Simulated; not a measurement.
`CCB(N)Br` + HCl → `CCB(Cl)Br` + NH₃ at 500 K and 1 bar (ligand exchange at a B–N bond).

Isolated molecules relaxed with PBE0-D4/def2-TZVP; ΔE leaves out vibrations. CCSD(T)/CBS is the MP2 limit (def2-TZVPP, def2-QZVPP) plus CCSD(T) − MP2 in def2-TZVPP, frozen cores. This one scheme is used for every species. For Br outer-core shells are correlated without core-valence functions, which leaves a few kJ/mol of doubt a bond. Scalar relativity is left out up to krypton. One conformer a species, not always the lowest.

| species | CCSD(T)/CBS energy (Eh) | H − E (kJ/mol) | S (J/(mol·K)) |
| --- | --- | --- | --- |
| `CCB(N)Br` | -2733.23996 | 304.0 | 415.0 |
| HCl | -460.38127 | 32.5 | 201.9 |
| `CCB(Cl)Br` | -3137.09686 | 230.6 | 415.6 |
| NH₃ | -56.50880 | 108.2 | 211.8 |

H − E and S are ideal-gas, rigid-rotor, harmonic terms from PBE0-D4/def2-TZVP, for one conformer and one mirror image of each species. 1 Eh = 2625.50 kJ/mol, R = 8.31446 J/(mol·K).

By hand: ΔE, ΔH, ΔS and ΔG.

ΔE = (-3137.09686) + (-56.50880) − (-2733.23996) − (-460.38127) = 0.01557 Eh = 40.9 kJ/mol. Δ(H − E) = 230.6 + 108.2 − 304.0 − 32.5 = 2.3, so ΔH = 43.2 kJ/mol. ΔS = 415.6 + 211.8 − 415.0 − 201.9 = 10.5 J/(mol·K). ΔG = 43.2 − 500 × (10.5)/1000 = 38.0 kJ/mol.

By hand: the equilibrium constant, and the temperature at which ΔG would vanish if ΔH and ΔS stayed fixed.

log₁₀ K = −ΔG/(RT ln 10) = -4.0. ΔG = 0 at ΔH/ΔS = 4114 K, far beyond where these terms or the molecules hold.

The number of gas molecules stays the same, so ΔS is small and ΔH decides. A doubt of 5 kJ/mol in ΔE shifts log₁₀ K by 0.5 here. Other conformers and mirror images would add mixing entropy, several J/(mol·K) or more a flexible species. Modes under 60 cm⁻¹, often nearly free rotors, make the harmonic entropy too high. These are equilibria of isolated gas molecules and say nothing of rates. Largest T1 diagnostic: 0.010 (customary marks: 0.02 for closed shells, 0.045 for open ones).

Wall-clock times of runs on species here (2 to 12 atoms): PBE0-D4/def2-TZVPP single point (4 runs), 0.2 to 4.1 s each on 2 to 4 threads; PBE0-D4/def2-TZVP relaxation (4 runs), 0.65 to 35 s each on 2 to 4 threads; MP2/def2-QZVPP single point (2 runs), 23 to 33 s each on 4 threads; CCSD(T)/def2-TZVPP single point (4 runs), 0.25 s to 6.1 min each on 2 to 4 threads. They ran on AMD EPYC 7R13 or Arm Neoverse V2 (where recorded). Some hosts were shared with other jobs. The program was a development build.
